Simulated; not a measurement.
Reactions of CH₄BrFSi, SMILES `C[SiH](F)Br`.

Isolated molecules relaxed with PBE0-D4/def2-TZVP; ΔE leaves out vibrations. CCSD(T)/CBS is the MP2 limit (def2-TZVPP, def2-QZVPP) plus CCSD(T) − MP2 in def2-TZVPP, frozen cores. This one scheme is used for every species. Double bonds are as drawn, so ΔE can hold a change between cis and trans. Functionals use def2-TZVPP. For Br, Ge, Se outer-core shells are correlated without core-valence functions, which leaves a few kJ/mol of doubt a bond. Scalar relativity is left out up to krypton. Each species was taken in one conformer, which may not be the lowest. Close contacts that the SMILES don't draw, and that count in the energies: Br···B 2.32 Å in `BCBr`.

```tsv
reaction	ωB97M-V (kJ/mol)	B2PLYP (kJ/mol)
`C[SiH](F)Br` + `C=C/N=C\[SeH]` → `C=C[SiH](F)Br` + `C/N=C/[SeH]`	33	33
`C[SiH](F)Br` + `BCBS` → `C[SiH](F)BS` + `BCBr`	188	184
`C[SiH](F)Br` + `N[PH][AlH2]` → `C[SiH](F)PN` + `[AlH2][Br]`	-49	-48
`C[SiH](F)Br` + `N[SiH2]O[SiH](N)O` → `C[SiH2]Br` + `N[Si@H](F)O[Si@@H](N)O`	-20	-23
`C[SiH](F)Br` + `CO[SiH](Cl)O[SiH3]` → `C[Si](F)(Cl)Br` + `CO[SiH2]O[SiH3]`	12	13
`C[SiH](F)Br` + `N=C(N)[SiH2]N` → `C[SiH](F)[SiH2]N` + `N=C(N)Br`	176	169
`C[SiH](F)Br` + `N=[C](N)[GeH3]` → `C[SiH](N)Br` + `N=[C](F)[GeH3]`	96	103
`C[SiH](F)Br` + `N=C=O` → `C[SiH](F)N=C=O` + HBr	-2	-6
`C[SiH](F)Br` + `O=COCO` → `O=CO[SiH](F)Br` + `CCO`	-77	-80
`C[SiH](F)Br` + `[SiH3]CC[SiH2]Cl` → `C[SiH](F)[SiH2]Cl` + `[SiH3]CCBr`	167	155
```

(1) Give the CCSD(T)/CBS values in the same order. (Best estimate.)

Largest T1 diagnostic: 0.018, for `N=C=O`.

Answers

(1) The program gave: 34, 182, -47, -22, 13, 175, 103, -2, -83, 161 kJ/mol.

Wall-clock times of runs on species here (2 to 14 atoms): PBE0-D4/def2-TZVPP single point (31 runs), 0.5 to 11 s each on 2 to 4 threads, plus one NVIDIA H100 GPU for 4 of the runs; PBE0-D4/def2-TZVP vibrational analysis (21 runs), 3.5 s to 5.5 min each on 2 to 4 threads, plus one NVIDIA H100 GPU for one of the runs. They ran on various AMD EPYC, Arm Neoverse and Intel Xeon processors (where recorded). Some hosts and some GPUs were shared, so the times are rough. The program was a development build.
